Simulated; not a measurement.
The program was given this input:
Input:
```yaml
crystal:
  periodic: [false, false, false]
  atoms:
    - {symbol: C, position_ang: [-0.51390156, 0.07626767, 0.02223563]}
    - {symbol: O, position_ang: [0.76449148, -0.11345749, -0.03307821]}
    - {symbol: H, position_ang: [-1.00021609, -0.07494676, 1.06091615]}
    - {symbol: H, position_ang: [-0.87862308, 1.13345583, -0.27366344]}
    - {symbol: H, position_ang: [-1.15368332, -0.60845513, -0.65604075]}
basis:
  gaussian:
    orbitals: aug-cc-pVDZ
hamiltonian:
  xc: r2scan
total_charge: -1
accuracy: high
```

Problem. What does this run give for the total energy, number of basis functions?

Solution. 
```yaml
total_energy: -230.108598 Ry
number_of_basis_functions: 73
```

A gas-phase anion may not be bound at this level; its values then depend on the basis.
